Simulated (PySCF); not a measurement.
Intended: Cl$_{4}$OW, charge -1, doublet, at a GFN2-xTB geometry (such geometries of metal compounds can be far from the true shape) (the multiplicity is a formal guess) (core potentials on W), DF-HF/def2-SVP in PySCF.

PySCF was given this input:
```python
from pyscf import gto, scf

mol = gto.Mole()
mol.atom = '''
    W     0.21562861   -0.06627311   -0.11796437
    O     1.64082851   -0.50430608   -0.89765128
    Cl    0.44570731   -0.51632244    2.16823986
    Cl   -1.28055533    0.77291167   -1.71151791
    Cl   -1.23781626   -1.89865845   -0.08016462
    Cl    0.36189104    2.16787270    0.55935875
'''
mol.basis = 'def2-svp'
mol.ecp = {'W': 'def2-svp'}
mol.charge = -1
mol.spin = 1
mol.verbose = 4
mol.build()

mf = scf.UHF(mol)
mf.max_cycles = 200
mf.conv_tol = 1e-2
mf = mf.density_fit(auxbasis='def2-universal-jkfit')
mf.kernel()
```

The log (banner, timings and long lists left out):

```
PySCF version 2.14.0

[INPUT] verbose = 4
[INPUT] num. atoms = 6
[INPUT] num. electrons = 91
[INPUT] charge = -1
[INPUT] spin (= nelec alpha-beta = 2S) = 1
[INPUT] symmetry False subgroup None
[INPUT] Mole.unit = angstrom
[INPUT] Symbol           X                Y                Z      unit          X                Y                Z       unit  Magmom
[INPUT]  1 W      0.215628610000  -0.066273110000  -0.117964370000 AA    0.407479017521  -0.125238027323  -0.222920351757 Bohr   0.0
[INPUT]  2 O      1.640828510000  -0.504306080000  -0.897651280000 AA    3.100716501278  -0.953000374153  -1.696315074565 Bohr   0.0
[INPUT]  3 Cl     0.445707310000  -0.516322440000   2.168239860000 AA    0.842264747617  -0.975708003567   4.097379507765 Bohr   0.0
[INPUT]  4 Cl    -1.280555330000   0.772911670000  -1.711517910000 AA   -2.419898861052   1.460591374780  -3.234300107188 Bohr   0.0
[INPUT]  5 Cl    -1.237816260000  -1.898658450000  -0.080164620000 AA   -2.339133723933  -3.587944474591  -0.151489176680 Bohr   0.0
[INPUT]  6 Cl     0.361891040000   2.167872700000   0.559358750000 AA    0.683874952534   4.096685675921   1.057034842879 Bohr   0.0

nuclear repulsion = 602.323434496257
number of shells = 50
number of NR pGTOs = 225
number of NR cGTOs = 118
basis = def2-svp
ecp = {'W': 'def2-svp'}

******** <class 'pyscf.df.df_jk.DFUHF'> ********
method = DFUHF
initial guess = minao
damping factor = 0
level_shift factor = 0
DIIS = <class 'pyscf.scf.diis.CDIIS'>
diis_start_cycle = 1
diis_space = 8
diis_damp = 0
SCF conv_tol = 0.01
SCF conv_tol_grad = None
SCF max_cycles = 50
direct_scf = False
number electrons alpha = 46  beta = 45
<class 'pyscf.df.df_jk.DFUHF'> does not have attributes  max_cycles
Set gradient conv threshold to 0.1
******** <class 'pyscf.df.df.DF'> ********
auxbasis = def2-universal-jkfit
init E= -1965.57070536355

cycle= 1 E= -1978.73761056118  delta_E= -13.2  |g|= 0.729  |ddm|= 5.37
cycle= 2 E= -1978.64617232214  delta_E= 0.0914  |g|= 0.831  |ddm|= 1.22
cycle= 3 E= -1978.91511918473  delta_E= -0.269  |g|= 0.15  |ddm|= 0.661
cycle= 4 E= -1978.92468920635  delta_E= -0.00957  |g|= 0.0277  |ddm|= 0.15
Extra cycle  E= -1978.92525222774  delta_E= -0.000563  |g|= 0.015  |ddm|= 0.0622
converged SCF energy = -1978.92525222774  <S^2> = 0.75716394  2S+1 = 2.0071512
```

What went wrong, and how is it mended?

mf.max_cycles is no attribute (max_cycle is), and conv_tol is loose. The run ends without an error, but with the wrong result: -1978.92525 Eh against -1978.92575 Eh for the correct input (0.309 kcal/mol). Signs: <S^2> 0.76 in place of 0.77. Mend: drop both lines.
```diff
 mf = scf.UHF(mol)
-mf.max_cycles = 200
-mf.conv_tol = 1e-2
 mf = mf.density_fit(auxbasis='def2-universal-jkfit')
```
